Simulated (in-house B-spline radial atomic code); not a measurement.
Ionisation energies with and without relativity, with size and susceptibility from the Dirac run. Dirac energy differences include first-order Breit, QED and recoil terms. NIST's values go from ground level to ground level; the uncertainty of those that are theory runs from under 0.1 % in few-electron ions to several per cent in heavy many-electron ones. Computed with a B-spline radial code for spherical atoms: non-relativistic Hartree-Fock and Dirac-Hartree-Fock, averages of the configuration (point nuclei without relativity, finite nuclei with it).

```tsv
ion	configuration	configuration after	ionisation non-relativistic (eV)	ionisation Dirac Breit and QED (eV)	tabulated value (eV)	tabulated kind	radius at density 0.001 (bohr)	diamagnetic susceptibility (10⁻⁶ cm³/mol)
B3+	1s2	1s1	258.13	258.15	259.3744	tabulated theory	1.214	-0.22459
Mg3+	[He] 2s2 2p5	[He] 2s2 2p4	109.99	109.97	109.2654	semi-empirical	2.011	-2.9046
Ni3+	[Ar] 3d7	[Ar] 3d6	55.48	55.12	54.92	semi-empirical	2.618	-10.125
Te3+	[Kr] 4d10 5s2 5p1	[Kr] 4d10 5s2	35.81	36.04	37.4155	measured	3.648	-26.229
Ir3+	[Xe] 4f14 5d6	[Xe] 4f14 5d5	43.37	42.05	40	tabulated theory	3.345	-29.404
Es3+	[Rn] 5f10	[Rn] 5f9	48.06	38.55	38.8	semi-empirical	3.332	-38.337
Sg3+	[Rn] 5f14 6d3	[Rn] 5f14 6d2	35.24	33.22	35.5	semi-empirical	3.649	-40.794
```

Time and hardware: 28 timed runs behind this needed 0.01 to 2.2 s of wall time each (median 0.16 s), on one thread (processor not recorded).
